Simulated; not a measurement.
Results at the PBE0-D4/def2-TZVP geometry: HOMO energy (B3LYP/def2-TZVPP) -6.89 eV; HOMO energy (PBE/def2-TZVPP) -5.92 eV; HOMO energy (ωB97M-V/def2-TZVPP) -9.26 eV.

Which molecule gave them?
A. `C[CH](Cl)[ZnH]`
B. `N=[C]1[AlH][CH]1F`
C. `F[SiH2][GaH2]`
D. `C=C(Cl)CF`

A. The others give `N=[C]1[AlH][CH]1F`: -6.31, -5.31, -8.64; `C=C(Cl)CF`: -7.40, -6.44, -9.83; `F[SiH2][GaH2]`: -7.50, -6.56, -9.72.

B3LYP here is the variant with VWN-RPA as its local correlation; programs differ in this.

Wall-clock times of runs on species here: PBE0-D4/def2-TZVP vibrational analysis (3 runs), 40 s to 3.2 min each. They ran on 2 threads of various Arm Neoverse and Intel Xeon processors. Shared hosts; development build.
